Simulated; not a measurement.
Born–Oppenheimer molecular dynamics of ClH₃Sn (5 atoms, charge 0, multiplicity 1). It goes on from the last frame of an earlier run, with new velocities.

The calculation used an electronic-structure code, RKS B3LYP-D4/def2-SVP.

- ensemble: NVT, Nosé–Hoover chain
- time step: 0.5 fs
- steps asked: 150
- set temperature: 300 K
- thermostat: time constant 1 fs, chain length 1
- seed: 513671

First frame:

```xyz
5
Properties=species:S:1:pos:R:3
Sn 0.011 -0.004 -0.048
Cl -0.017 0.008 2.292
H 1.604 0.082 -0.632
H -0.923 1.395 -0.215
H -0.995 -1.378 -0.334
```

(1) What does the run give?

(2) What happens to the structure?

(3) How do temperature and energy run in time?

Results:

(1) The run went to its last step.

```json
{
 "steps done": "150",
 "time covered": "75 fs",
 "mean temperature over the second half": "301 K",
 "spread of the potential energy over the second half": "12.0 meV per atom",
 "mean potential energy of the second half above the start": "-5.4 meV per atom"
}
```

The conserved energy stayed within 0.14 meV per atom of its start (net change 0.022 meV per atom), so the integration is sound. A run of 0.075 ps of so small a system gives no equilibrium averages.

(2) The same pairs are bonded in the first frame and the last. Pairs count as bonded within 1.25 times the sum of covalent radii (0.12 Å more for H–H). Another seed would give other details.

(3) 
```csv
time (fs),T (K),potential energy less start (eV),conserved less start (meV/atom)
0,300,0.000,0.00
2.5,260,-0.026,0.02
5,362,-0.034,0.05
7.5,261,-0.074,0.03
10,317,-0.119,-0.01
12.5,270,-0.116,0.00
15,320,-0.089,0.05
17.5,305,-0.102,0.00
20,265,-0.097,0.00
22.5,344,-0.055,0.04
25,274,-0.030,0.06
27.5,324,-0.051,0.01
30,262,-0.048,-0.01
32.5,310,0.019,0.09
35,353,0.039,0.09
37.5,239,0.012,0.00
40,347,0.039,0.05
42.5,277,0.088,0.12
45,322,0.047,0.10
47.5,292,-0.032,0.02
50,264,-0.066,0.00
52.5,357,-0.059,0.06
55,259,-0.095,0.03
57.5,320,-0.126,-0.02
60,264,-0.098,0.02
62.5,335,-0.054,0.06
65,299,-0.051,0.03
67.5,267,-0.051,0.00
70,329,0.003,0.06
72.5,289,0.046,0.13
75,316,-0.013,0.02
```

Time of the run: 4.6 min on 1 thread of Arm Neoverse V1, on a shared host, peak memory 0.11 GiB.
